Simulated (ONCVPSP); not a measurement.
**What one change does to a pseudopotential (nobelium, ONCV)**

```json
{
 "Element": "No (Z = 102)",
 "Generator": "ONCVPSP 4.0.1",
 "Type": "optimised norm-conserving Vanderbilt (ONCV)",
 "Functional": "PBE",
 "Relativity": "scalar-relativistic",
 "Frozen core": "[Rn]",
 "Valence charge": "16",
 "Reference configuration": "5f14 7s2",
 "Partial waves": "7s: rc 3.35 bohr, ncon 3, nbas 7, qcut 2.5 1/bohr, 2 projectors, debl 3.2 Ha; p scattering state at 0.1 Ha: rc 3.05 bohr, ncon 4, nbas 8, qcut 2.9 1/bohr, 1 projector; d scattering state at 0.28 Ha: rc 3.45 bohr, ncon 3, nbas 8, qcut 3 1/bohr, 2 projectors, debl 1.8 Ha; 5f: rc 1.40 bohr, ncon 4, nbas 9, qcut 10.4 1/bohr, 2 projectors, debl 3.3 Ha",
 "Local potential": "polynomial inside 1.25 bohr (lpopt 5, dvloc0 6 Ha)",
 "Core correction": "Teter function, fcfact 3.25, rcfact 1.2"
}
```

In the d channel the program set the typed energies aside and used -0.009, 1.791 Ha.

Change: f: qcut 6.7.

Cutoffs: the cutoffs (Ha) at which the residual kinetic energy of the hardest occupied pseudo-wave falls to 1 and 0.1 mHa per electron; they do not see the model core or the augmentation charge, which bear on the density cutoff. Errors are all-electron minus pseudo energies relative to the spin-unpolarised reference configuration.

Question: What does the change do?

Answer: The potential gets harder (52 Ha and 124 Ha → 193 Ha and 280 Ha); both files keep a bound ghost (p, s); the errors of the 4 common tests hardly move.

```tsv
quantity	base	changed
cutoff, loose	52 Ha	193 Ha
cutoff, tight	124 Ha	280 Ha
loose cutoff by channel	s 2.1 Ha, f 52 Ha	s 2.1 Ha, f 193 Ha
bound ghosts	s, p	s, p
GHOST(+) flags under 300 eV	s at 87.9 eV, d at 131.3 eV	s at 87.9 eV, d at 131.3 eV
error for 5f14 7s1, meV [ΔE 6.88 eV]	+16	+16
error for 5f14 7s0, meV [ΔE 19.83 eV]	+112	+114
error for 5f13 7s0, meV [ΔE 48.54 eV]	-574	-550
error for 5f14 7s1.5, meV [ΔE 2.73 eV]	+1.8	+1.9
s: phases at 3.39 bohr within 0.05 rad from the reference energy up to (Ha; the scan ends near 5)	n/a	n/a
p: phases at 3.10 bohr within 0.05 rad from the reference energy up to (Ha; the scan ends near 5)	0.2	0.2
d: phases at 3.50 bohr within 0.05 rad from the reference energy up to (Ha; the scan ends near 5)	0.7	0.7
f: phases at 1.42 bohr within 0.05 rad from the reference energy up to (Ha; the scan ends near 5)	to the end of the scan	to the end of the scan
rms error of d²Exc/dni dnj with the model core, mHa	7.18	6.92
```

 A true bound ghost makes a file unfit for plane-wave use even where its test errors are small: the radial tests pick states by their node count and pass the ghost by.

Two timed runs behind this took 6.4 s of wall time each, on one thread (processor not recorded).
